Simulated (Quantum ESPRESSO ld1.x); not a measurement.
Results of a calculation; reference values are marked as such.
Cf3+, 95 electrons, occupied as [Rn] 5f9. Level of theory: scalar-relativistic Kohn-Sham, LDA (Slater exchange, VWN5 correlation), spin-polarised, spherical densities, point nucleus; open shells are filled with parallel spins first (ld1.x of Quantum ESPRESSO 7.5).

X-ray form factor f0, the Fourier transform of the density (f0(0) = 95):

sin(theta)/lambda (1/angstrom)  f0 (electrons)
0.05                                    94.107
0.1                                     91.583
0.15                                    87.827
0.2                                     83.350
0.25                                    78.627
0.3                                     74.008
0.4                                     65.769
0.5                                     59.037
0.6                                     53.502
0.8                                     44.809
1                                       38.269
1.25                                    32.008
1.5                                     26.987
2                                       19.540

The calculation behind this took 1.1 s on one thread (processor not recorded).
